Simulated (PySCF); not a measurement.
**Working out the ionisation energy of At**

At [Xe] 4f14 5d10 6s2 6p5 (2P) → At⁺ [Xe] 4f14 5d10 6s2 6p4 (3P). Computed with PySCF 2.14 in def2-TZVPPD with the def2 core potential (60 electrons), with scalar relativity through the core potential. Frozen: 5s2 5p6 5d10. Energies in hartree (1 hartree = 27.21139 eV):

| part | At (lower) | At⁺ (upper) |
| --- | --- | --- |
| UHF | -261.360406 | -261.030575 |
| CCSD correlation | -0.116524 | -0.090267 |
| (T) | -0.003389 | -0.002166 |

Task: What does Hartree-Fock give?

Result: (-261.030575) − (-261.360406) = 0.329831 hartree = 8.975 eV.

Task: What do CCSD and CCSD(T) give?

Result: The CCSD correlation energies differ by 0.026257 hartree = 0.714 eV and the triples by 0.001223 hartree = 0.033 eV, so CCSD gives 9.689 eV and CCSD(T) 9.722 eV.

Reference: 9.318 eV (measured; NIST Atomic Spectra Database, ionization energies), between the lowest levels; spin-orbit coupling is absent from the calculation.

What remains against the reference includes basis incompleteness, the frozen core and higher excitations.
